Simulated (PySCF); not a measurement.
A ladder of Hamiltonians for Rg(93+) (roentgenium, charge +93)

Occupied: 1s1/2, 2s1/2, 2p1/2, 2p3/2, 3s1/2, 3p1/2, 3p3/2. Hartree-Fock calculated with PySCF 2.14 in an even-tempered Gaussian basis (18 s from 20 bohr⁻², ratio 2.3; 17 p from 24 bohr⁻², ratio 2.3), Gaussian nucleus throughout. NR is non-relativistic, sf-X2C the spin-free one-electron X2C Hamiltonian, X2C adds the bare one-electron spin-orbit term, X2C-SNSO screens it by Boettger's factors, DC is four-component Dirac-Coulomb, and the Gaunt and Breit terms are added at first order (total energies over the DC spinors, levels after relaxing the spinors in that mean field). QED terms are absent. Levels marked empty are virtual spinors of this ion; the basis has s and p functions only, so 3d, which can lie below the n = 4 levels, is absent.

```tsv
Hamiltonian	E (hartree)	E − E(DC) (hartree)	CPU seconds
NR	-28174.6197	5756.7253	0.48
sf-X2C	-33568.0024	363.3426	0.38
X2C	-33908.0258	23.3192	0.38
X2C-SNSO	-33892.6851	38.6598	0.38
DC	-33931.3450	0.0000	17
DC+Gaunt	-33861.5610	69.7840	28
DC+Breit	-33867.7117	63.6333	77
```

```
   level (eV)         NR     sf-X2C        X2C   X2C-SNSO         DC   DC+Gaunt   DC+Breit
        1s1/2  -158144.3  -197064.5  -196780.5  -196793.4  -197228.3  -196187.4  -196257.2
        2s1/2   -35734.2   -47368.1   -47282.6   -47286.3   -47372.4   -47230.7   -47244.2
        2p1/2   -35083.0   -38232.9   -46524.2   -46286.5   -46389.5   -46163.3   -46179.1
        2p3/2   -35083.0   -38232.9   -35850.7   -35889.6   -35935.5   -35818.2   -35835.0
        3s1/2   -14860.0   -18437.9   -18413.4   -18414.5   -18436.0   -18399.5   -18404.1
        3p1/2   -14573.9   -15847.0   -18060.9   -18000.0   -18027.8   -17971.6   -17977.0
        3p3/2   -14573.9   -15847.0   -15175.7   -15186.8   -15198.2   -15167.3   -15172.9
4s1/2 (empty)    -7950.1    -9403.0    -9396.4    -9396.7    -9404.4    -9390.2    -9392.3
4p1/2 (empty)    -7832.5    -8413.4    -9256.1    -9233.3    -9243.9    -9222.6    -9225.0
4p3/2 (empty)    -7832.5    -8413.4    -8152.8    -8157.1    -8161.2    -8149.3    -8151.7
```

```tsv
interval (eV)	X2C	X2C-SNSO	DC	DC+Gaunt	DC+Breit
2p3/2 − 2p1/2	10670	10400	10450	10350	10340
3p3/2 − 3p1/2	2885	2813	2830	2804	2804
4p3/2 − 4p1/2	1103	1076	1083	1073	1073
```

Weight of the small component: 1s1/2 0.201, 2s1/2 0.0501, 2p1/2 0.0505, 2p3/2 0.0388, 3s1/2 0.0191, 3p1/2 0.0191, 3p3/2 0.0159, 4s1/2 0.00960, 4p1/2 0.00955, 4p3/2 0.00826.

The whole ladder took 130 s of wall time on 1 thread of Neoverse-V2 (shared host), launched as `OMP_NUM_THREADS=1 python relrun3.py TASK.json OUT` (a driver that calls PySCF for each Hamiltonian).

Dirac-Coulomb iterations, started from the X2C spinors:

```
with_ssss True, with_gaunt False, with_breit False
light speed = 137.03599967994
init E= -33427.8671338027
cycle= 1 E= -33931.3155877931  delta_E= -503  |g|= 15.1  |ddm|= 0.386
cycle= 2 E= -33931.3449477511  delta_E= -0.0294  |g|= 0.243  |ddm|= 0.0245
cycle= 3 E= -33931.3449749598  delta_E= -2.72e-05  |g|= 0.00569  |ddm|= 0.00119
cycle= 4 E= -33931.3449749792  delta_E= -1.94e-08  |g|= 5.36e-05  |ddm|= 2.85e-05
```
